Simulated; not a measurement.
A set of 12 reactions (substitution), with CCSD(T)/CBS values in kJ/mol:

| reaction | ΔE |
| --- | --- |
| `[SiH3][C](=S)[GeH3]` + CH₃OH → `COC([SiH3])=S` + GeH₄ | 9.1 |
| `BC(Cl)CC` + H–F → `BC(F)CC` + HCl | 49.6 |
| `C/C(Cl)=[CH]\[AlH2]` + NH₃ → `N/C(Cl)=[CH]/[AlH2]` + CH₄ | 4.0 |
| `C[Si](C)(F)CC[SiH](F)F` + `BO` → `BOC[SiH](F)F` + `C[Si](C)(C)F` | 53.2 |
| `FCc1ccccc1` + `C[SiH2][NH][GeH3]` → `C[SiH2][N]([GeH3])c1ccccc1` + `CF` | 17.9 |
| `C[SiH2]/C(Cl)=C\F` + HCl → `FC=C(Cl)Cl` + `C[SiH3]` | 88.5 |
| `O=[C]([SiH3])[SnH3]` + NH₃ → `N[C](=O)[SnH3]` + SiH₄ | -56.4 |
| `C/C=C(\N)O` + H–F → `N/C(O)=C\F` + CH₄ | 54.2 |
| `O=Cc1ccc[nH]1` + `[AlH2][NH][SiH3]` → `O=C[N]([AlH2])[SiH3]` + `c1cc[nH]c1` | 0.4 |
| `CCB(N)N` + `CC[O][Zr]([OH])([OH])[O]CC` → `CC[O][Zr]([OH])([O]CC)[O]CC` + `NBN` | 60.9 |
| `C#C[Si](F)(F)F` + `[SiH3][SeH]` → `C#C[Se][SiH3]` + `F[SiH](F)F` | 75.4 |
| `C[CH]1[SiH2][GeH2]1` + `CNCS` → `CNCSC` + `[CH2]1[SiH2][GeH2]1` | -10.3 |

Calculated with an electronic-structure code (gas phase, PBE0-D4/def2-TZVP geometries, no zero-point term in ΔE). CBS: MP2 limit from def2 TZ/QZ plus the TZ coupled-cluster correction, frozen cores. This one scheme is used for every species. Double bonds are as drawn, so ΔE can hold a change between cis and trans. Functionals use def2-TZVPP. Elements past krypton have def2 core potentials. For Ge, Se, Sn, Zr outer-core shells are correlated without core-valence functions, which leaves a few kJ/mol of doubt a bond. Scalar relativity is left out up to krypton. Each species was taken in one conformer, which may not be the lowest. Close contacts that the SMILES don't draw, and that count in the energies: Cl···B 2.13 Å in `BC(Cl)CC`.

(1) Give the mean, mean absolute and largest difference (level minus CCSD(T)/CBS, kJ/mol) for: PBE-D4, r2SCAN-D4, PBE0-D4, ωB97X-V, ωB97M-V, B2PLYP, PBE, PBE0, SCS-MP2/def2-TZVPP, CCSD(T)/def2-TZVPP, HF/def2-QZVPP, MP2/def2-QZVPP, SCS-MP2/def2-QZVPP, HF/CBS(def2). (An estimate is asked.)

The largest T1 diagnostic in the set is 0.017, for `COC([SiH3])=S` (customary mark 0.02).

CCSD(T)/CBS is a level of theory with its own doubt, and the functionals carry their triple-zeta basis error, so these figures describe this set and don't rank the functionals.

## Answers

(1) The program gave:
```csv
level,mean,mean absolute,largest
PBE-D4,-8.4,9.5,-27.2
r2SCAN-D4,-7.9,9.3,-28.7
PBE0-D4,-6.0,6.6,-19.5
ωB97X-V,-8.0,8.8,-18.2
ωB97M-V,-5.3,6.0,-14.9
B2PLYP,-6.4,8.6,-13.8
PBE,-9.2,11.5,-27.3
PBE0,-6.7,9.1,-19.8
SCS-MP2/def2-TZVPP,-2.5,3.1,-7.5
CCSD(T)/def2-TZVPP,-2.2,2.4,-5.0
HF/def2-QZVPP,-8.1,14.4,-44.6
MP2/def2-QZVPP,0.9,4.9,13.3
SCS-MP2/def2-QZVPP,-1.2,2.1,-6.1
HF/CBS(def2),-8.1,14.4,-44.6
```

Wall times of runs on species here (2 to 27 atoms): PBE0-D4/def2-TZVPP single point (44 runs), 0.15 to 14 s each on 2 to 11 threads, plus one NVIDIA H100 GPU for 6 of the runs; B97M-V/def2-TZVPP single point (31 runs), 0.45 to 23 s each on 2 to 11 threads, plus one NVIDIA H100 GPU for 5 of the runs; MP2/def2-QZVPP single point (34 runs), 5.5 s to 2.1 min each on 2 to 11 threads, plus one NVIDIA H100 GPU for 6 of the runs; PBE0-D4/def2-TZVP vibrational analysis (27 runs), 1.2 s to 10 min each on 2 to 4 threads, plus one NVIDIA H100 GPU for one of the runs. They ran on various AMD EPYC, Arm Neoverse and Intel Xeon processors (where recorded). Some hosts and some GPUs were shared, so the times are rough. The program was a development build.
